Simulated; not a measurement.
A set of 12 reactions (ligand exchange), with CCSD(T)/CBS values in kJ/mol:

```json
{"reaction": "`N[SiH2]OCO` + `N=C(F)S` → `N=C(F)S[SiH2]N` + `OCO`", "ΔE": "34.7"}
{"reaction": "`[CH3][AlH][CH2][GeH3]` + `O[Si](F)(Cl)Cl` → `F[Si](Cl)(Cl)[O][GeH3]` + `[CH3][AlH][CH3]`", "ΔE": "-45.1"}
{"reaction": "`F[SiH](F)[CH2][GeH3]` + H₂Te → `[GeH3][TeH]` + `C[SiH](F)F`", "ΔE": "-73.6"}
{"reaction": "`C[Si@H]1N[C@@H]1[GaH2]` + `CCN` → `CC[NH][GaH2]` + `C[SiH]1CN1`", "ΔE": "-54.8"}
{"reaction": "`C=[CH][SnH2][F]` + HBr → `[F][SnH2][Br]` + `C=C`", "ΔE": "-118.6"}
{"reaction": "`B[N](C)[ZnH]` + H₂S → `BS` + `C[NH][ZnH]`", "ΔE": "64.9"}
{"reaction": "`Cl[Si](Cl)(Cl)Cl` + H–F → `F[Si](Cl)(Cl)Cl` + HCl", "ΔE": "-47.4"}
{"reaction": "`C[Se][SiH2]S` + `OCO` → `OCO[SiH2]S` + `C[SeH]`", "ΔE": "-26.0"}
{"reaction": "`O[SiH2][SnH2][Cl]` + NH₃ → `[NH2][SnH2][Cl]` + `O[SiH3]`", "ΔE": "24.8"}
{"reaction": "`[CH3][Ga]([SH])[Br]` + CH₃OH → `C[O][Ga]([SH])[Br]` + CH₄", "ΔE": "-56.9"}
{"reaction": "`CC#[C][GeH3]` + `NC1=C[SiH2]1` → `[GeH3][NH]C1=C[SiH2]1` + `C#CC`", "ΔE": "7.3"}
{"reaction": "`NBC(F)F` + NH₃ → `NBN` + `FCF`", "ΔE": "-91.3"}
```

Gas-phase electronic energies from the program, PBE0-D4/def2-TZVP geometries. CCSD(T)/CBS is the MP2 limit (def2-TZVPP, def2-QZVPP) plus CCSD(T) − MP2 in def2-TZVPP, frozen cores. This one scheme is used for every species. Functionals use def2-TZVPP. B3LYP here is the variant with VWN-RPA as its local correlation; programs differ in this. def2 core potentials past Kr. For Br, Ga, Ge, Se, Sn, Te outer-core shells are correlated without core-valence functions, which leaves a few kJ/mol of doubt a bond. Scalar relativity is left out up to krypton. One conformer a species, not always the lowest.

Problem. Give the mean, mean absolute and largest difference (level minus CCSD(T)/CBS, kJ/mol) for: PBE-D4, r2SCAN-D4, B3LYP-D4, ωB97X-V, ωB97M-V, PBE, B3LYP, HF/def2-TZVPP, MP2/def2-TZVPP, SCS-MP2/def2-TZVPP, CCSD/def2-TZVPP, HF/def2-QZVPP, MP2/CBS(def2), CCSD/CBS(def2). (Best estimate.)

Solution. Computed: 
```tsv
level	mean	mean absolute	largest
PBE-D4	2.3	6.1	15.0
r2SCAN-D4	-1.7	3.6	5.7
B3LYP-D4	-2.6	3.6	-9.6
ωB97X-V	-2.3	2.8	-6.9
ωB97M-V	-0.8	1.6	-5.4
PBE	1.3	5.8	10.9
B3LYP	-4.1	5.8	-11.8
HF/def2-TZVPP	-10.1	13.4	-22.6
MP2/def2-TZVPP	-0.7	3.2	7.9
SCS-MP2/def2-TZVPP	-2.7	5.4	-12.6
CCSD/def2-TZVPP	-1.3	5.0	-9.0
HF/def2-QZVPP	-10.8	14.3	-24.9
MP2/CBS(def2)	-0.3	2.7	8.6
CCSD/CBS(def2)	-1.0	1.7	-3.2
```

The largest T1 diagnostic in the set is 0.016, for `B[N](C)[ZnH]` (customary mark 0.02).

CCSD(T)/CBS is a level of theory with its own doubt, and the functionals carry their triple-zeta basis error, so these figures describe this set and don't rank the functionals.

Wall times of runs on species here (2 to 13 atoms): PBE-D4/def2-TZVPP single point (46 runs), 0.2 to 5.5 s each on 2 to 4 threads, plus one NVIDIA H100 GPU for 2 of the runs; B97M-V/def2-TZVPP single point (35 runs), 0.45 to 17 s each on 2 to 4 threads, plus one NVIDIA H100 GPU for one of the runs; wB97M-V/def2-TZVPP single point (46 runs), 0.55 to 23 s each on 2 to 4 threads, plus one NVIDIA H100 GPU for 2 of the runs; PBE0-D4/def2-TZVP vibrational analysis (35 runs), 1.2 s to 6.3 min each on 2 to 4 threads, plus one NVIDIA H100 GPU for 2 of the runs. They ran on various AMD EPYC, Arm Neoverse and Intel Xeon processors (where recorded). Some hosts and some GPUs were shared, so the times are rough. The program was a development build.
